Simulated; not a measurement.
Input (B3LYP-D3(BJ)/def2-TZVP):

Input:
```yaml
crystal:
  periodic: [false, false, false]
  atoms:
    - {symbol: C, position_ang: [-0.10930964, -1.39574030, 0.32710381]}
    - {symbol: C, position_ang: [0.93285013, -0.85792062, -0.68799285]}
    - {symbol: C, position_ang: [1.71715094, 0.24808334, -0.08724823]}
    - {symbol: C, position_ang: [1.23168136, 1.59823396, -0.06687162]}
    - {symbol: S, position_ang: [-0.25993066, 1.68888090, 1.14102753]}
    - {symbol: C, position_ang: [-1.45759611, 0.80619064, 0.09582454]}
    - {symbol: C, position_ang: [-1.47652139, -0.71310984, 0.25621139]}
    - {symbol: H, position_ang: [0.30129626, -1.27440335, 1.33145790]}
    - {symbol: H, position_ang: [-0.25871527, -2.46381263, 0.15878292]}
    - {symbol: H, position_ang: [0.42246902, -0.53544660, -1.59770870]}
    - {symbol: H, position_ang: [1.60974613, -1.67521044, -0.94648188]}
    - {symbol: H, position_ang: [2.45930208, -0.03119785, 0.64517058]}
    - {symbol: H, position_ang: [1.93241830, 2.31840977, 0.34398100]}
    - {symbol: H, position_ang: [0.80811330, 1.95145622, -1.00545635]}
    - {symbol: H, position_ang: [-2.43193321, 1.21414175, 0.36554988]}
    - {symbol: H, position_ang: [-1.24000033, 1.09050754, -0.93397604]}
    - {symbol: H, position_ang: [-2.03938818, -1.11450661, -0.59177126]}
    - {symbol: H, position_ang: [-2.02413060, -0.96587805, 1.16661378]}
basis:
  gaussian:
    orbitals: def2-TZVP
hamiltonian:
  xc: b3lyp
  dispersion: d3bj
magnetization: {spin_polarized: true, initial_magnetization: 1}
relax: {f_tol: 0.002, max_steps: 150}
```

Output:

```
Functional definition: B3LYP
integrals: 0.32 GiB planned
1835 factors; their error is unknown
0.41 GiB of the device are held for the grids
2.07 GiB of device memory are held for the factors and their scratch space
mean field: 2.53 GiB planned
mean field evaluation 1: about -17215.0299 eV, gradient 6.8e1 eV
mean field evaluation 2: about -17147.6233 eV, gradient 1.3e2 eV
mean field evaluation 4: about -17237.1929 eV, gradient 1.6e1 eV
mean field evaluation 8: about -17238.7433 eV, gradient 2.7e-1 eV
mean field evaluation 16: about -17238.7177 eV, gradient 1.1e-3 eV
mean field -17238.71768913 eV, -633.5111902529 hartree, gradient 7.6e-5 eV, S^2 0.756797; 0 other end points of the search recorded, 0 dependent functions left out
the calculation of the forces begins
reference -17238.71800168 eV, -633.5112017389 hartree; 32, 31 occupied and 257, 258 virtual orbitals, 1835 factors
relax step   1: F+E_penalty+E_count = -17239.61245219 eV  Δ(F+E_penalty+E_count) = +0.000e0 eV  max|allowed force component| = 5.751e-1 eV/Å  Δτ_max = 0.0000 Å  (37 SCF iters, accepted)
these checks for a lower state are left out or cut short: starts, cluster_reference, orbital_swaps, neighbouring_geometries, increment
integrals: 0.31 GiB planned
1835 factors; their error is unknown
0.41 GiB of the device are held for the grids
2.07 GiB of device memory are held for the factors and their scratch space
mean field: 2.52 GiB planned
mean field -17238.76899850 eV, -633.5130758375 hartree, gradient 2.2e-5 eV, S^2 0.756351; 0 other end points of the search recorded, 0 dependent functions left out
the calculation of the forces begins
reference -17238.76931286 eV, -633.5130873900 hartree; 32, 31 occupied and 257, 258 virtual orbitals, 1835 factors
relax step   2: F+E_penalty+E_count = -17239.65216854 eV  Δ(F+E_penalty+E_count) = -3.972e-2 eV  max|allowed force component| = 4.657e-1 eV/Å  Δτ_max = 0.0635 Å  (37 SCF iters, accepted)
these checks for a lower state are left out or cut short: starts, cluster_reference, orbital_swaps, neighbouring_geometries, increment
integrals: 0.31 GiB planned
1835 factors; their error is unknown
0.41 GiB of the device are held for the grids
2.07 GiB of device memory are held for the factors and their scratch space
mean field: 2.52 GiB planned
mean field evaluation 32: about -17238.7806 eV, gradient 5.1e-1 eV
mean field -17238.78143082 eV, -633.5135327169 hartree, gradient 1.6e-5 eV, S^2 0.755947; 0 other end points of the search recorded, 0 dependent functions left out
the calculation of the forces begins
reference -17238.78174588 eV, -633.5135442952 hartree; 32, 31 occupied and 257, 258 virtual orbitals, 1835 factors
relax step   3: F+E_penalty+E_count = -17239.66198728 eV  Δ(F+E_penalty+E_count) = -9.819e-3 eV  max|allowed force component| = 2.790e-1 eV/Å  Δτ_max = 0.0272 Å  (37 SCF iters, accepted)
these checks for a lower state are left out or cut short: starts, cluster_reference, orbital_swaps, neighbouring_geometries, increment
integrals: 0.31 GiB planned
1835 factors; their error is unknown
0.41 GiB of the device are held for the grids
2.07 GiB of device memory are held for the factors and their scratch space
mean field: 2.52 GiB planned
mean field -17238.78120775 eV, -633.5135245193 hartree, gradient 2.1e-5 eV, S^2 0.755332; 0 other end points of the search recorded, 0 dependent functions left out
the calculation of the forces begins
reference -17238.78152293 eV, -633.5135361019 hartree; 32, 31 occupied and 257, 258 virtual orbitals, 1835 factors
relax step   4: F+E_penalty+E_count = -17239.66221798 eV  Δ(F+E_penalty+E_count) = -2.307e-4 eV  max|allowed force component| = 3.235e-1 eV/Å  Δτ_max = 0.0583 Å  (36 SCF iters, accepted)
these checks for a lower state are left out or cut short: starts, cluster_reference, orbital_swaps, neighbouring_geometries, increment
integrals: 0.31 GiB planned
1835 factors; their error is unknown
0.41 GiB of the device are held for the grids
2.07 GiB of device memory are held for the factors and their scratch space
mean field: 2.52 GiB planned
mean field -17238.78655006 eV, -633.5137208455 hartree, gradient 1.6e-5 eV, S^2 0.755455; 0 other end points of the search recorded, 0 dependent functions left out
the calculation of the forces begins
reference -17238.78686545 eV, -633.5137324359 hartree; 32, 31 occupied and 257, 258 virtual orbitals, 1835 factors
relax step   5: F+E_penalty+E_count = -17239.66750563 eV  Δ(F+E_penalty+E_count) = -5.288e-3 eV  max|allowed force component| = 4.356e-2 eV/Å  Δτ_max = 0.0399 Å  (36 SCF iters, accepted)
these checks for a lower state are left out or cut short: starts, cluster_reference, orbital_swaps, neighbouring_geometries, increment
integrals: 0.31 GiB planned
1835 factors; their error is unknown
0.41 GiB of the device are held for the grids
2.07 GiB of device memory are held for the factors and their scratch space
mean field: 2.52 GiB planned
mean field -17238.78652822 eV, -633.5137200427 hartree, gradient 2.5e-5 eV, S^2 0.755461; 0 other end points of the search recorded, 0 dependent functions left out
the calculation of the forces begins
reference -17238.78684359 eV, -633.5137316327 hartree; 32, 31 occupied and 257, 258 virtual orbitals, 1835 factors
relax step   6: F+E_penalty+E_count = -17239.66765515 eV  Δ(F+E_penalty+E_count) = -1.495e-4 eV  max|allowed force component| = 1.173e-2 eV/Å  Δτ_max = 0.0074 Å  (37 SCF iters, accepted)
these checks for a lower state are left out or cut short: starts, cluster_reference, orbital_swaps, neighbouring_geometries, increment
integrals: 0.31 GiB planned
1835 factors; their error is unknown
0.41 GiB of the device are held for the grids
2.07 GiB of device memory are held for the factors and their scratch space
mean field: 2.52 GiB planned
mean field evaluation 64: about -17238.7865 eV, gradient 2.5e-5 eV
mean field -17238.78648414 eV, -633.5137184231 hartree, gradient 2.5e-5 eV, S^2 0.755453; 0 other end points of the search recorded, 0 dependent functions left out
the calculation of the forces begins
reference -17238.78679958 eV, -633.5137300153 hartree; 32, 31 occupied and 257, 258 virtual orbitals, 1835 factors
relax step   7: F+E_penalty+E_count = -17239.66768995 eV  Δ(F+E_penalty+E_count) = -3.479e-5 eV  max|allowed force component| = 4.462e-3 eV/Å  Δτ_max = 0.0060 Å  (37 SCF iters, accepted)
these checks for a lower state are left out or cut short: starts, cluster_reference, orbital_swaps, neighbouring_geometries, increment
integrals: 0.31 GiB planned
1835 factors; their error is unknown
0.41 GiB of the device are held for the grids
2.07 GiB of device memory are held for the factors and their scratch space
mean field: 2.52 GiB planned
mean field -17238.78647034 eV, -633.5137179158 hartree, gradient 2.5e-5 eV, S^2 0.755452; 0 other end points of the search recorded, 0 dependent functions left out
the calculation of the forces begins
reference -17238.78678574 eV, -633.5137295064 hartree; 32, 31 occupied and 257, 258 virtual orbitals, 1835 factors
relax step   8: F+E_penalty+E_count = -17239.66770496 eV  Δ(F+E_penalty+E_count) = -1.501e-5 eV  max|allowed force component| = 1.499e-3 eV/Å  Δτ_max = 0.0027 Å  (37 SCF iters, accepted)
integrals: 0.31 GiB planned
1835 factors; their error is unknown
0.41 GiB of the device are held for the grids
2.07 GiB of device memory are held for the factors and their scratch space
mean field: 2.52 GiB planned
mean field evaluation 96: about -17238.7865 eV, gradient 8.6e-4 eV
mean field -17238.78647034 eV, -633.5137179158 hartree, gradient 2.5e-5 eV, S^2 0.755452; 1 other end points of the search recorded, 0 dependent functions left out
the calculation of the forces begins
reference -17238.78678574 eV, -633.5137295064 hartree; 32, 31 occupied and 257, 258 virtual orbitals, 1835 factors
Total energy: -17239.66802035 eV, -633.5461142813 hartree
Atom 0 at    -0.121667    -1.422215     0.306055 Å, force     0.000129    -0.000034    -0.000117 eV/Å
Atom 1 at     0.952771    -0.874389    -0.671929 Å, force     0.000602     0.000522     0.001417 eV/Å
Atom 2 at     1.729506     0.254472    -0.086392 Å, force     0.000806    -0.000124    -0.000556 eV/Å
Atom 3 at     1.200984     1.622620    -0.038744 Å, force     0.000839    -0.001499     0.000449 eV/Å
Atom 4 at    -0.273155     1.761968     1.104299 Å, force    -0.001419     0.000598     0.000323 eV/Å
Atom 5 at    -1.465261     0.817614     0.102179 Å, force     0.000330     0.000128     0.000473 eV/Å
Atom 6 at    -1.477280    -0.704453     0.280019 Å, force    -0.000726    -0.000703     0.000250 eV/Å
Atom 7 at     0.290526    -1.380898     1.315723 Å, force    -0.000090     0.000394    -0.000091 eV/Å
Atom 8 at    -0.296688    -2.478579     0.086685 Å, force    -0.000197     0.000525    -0.000284 eV/Å
Atom 9 at     0.474679    -0.574591    -1.610930 Å, force     0.000026    -0.000468    -0.000116 eV/Å
Atom 10 at     1.638585    -1.689314    -0.915302 Å, force     0.000211     0.000152    -0.000375 eV/Å
Atom 11 at     2.509205    -0.002761     0.622370 Å, force    -0.000167     0.000138    -0.000349 eV/Å
Atom 12 at     1.924204     2.335816     0.353298 Å, force     0.000055    -0.000320    -0.000492 eV/Å
Atom 13 at     0.849282     1.977931    -1.010075 Å, force     0.000391     0.000815    -0.000391 eV/Å
Atom 14 at    -2.447744     1.218319     0.354406 Å, force    -0.000075    -0.000049     0.000267 eV/Å
Atom 15 at    -1.278331     1.084744    -0.939588 Å, force    -0.000371     0.000355    -0.000237 eV/Å
Atom 16 at    -2.081809    -1.108471    -0.539627 Å, force    -0.000080    -0.000245     0.000375 eV/Å
Atom 17 at    -2.010305    -0.949136     1.201767 Å, force    -0.000264    -0.000185    -0.000547 eV/Å
Dipole moment:    -0.037731    -0.220743    -0.239435 e Å
```
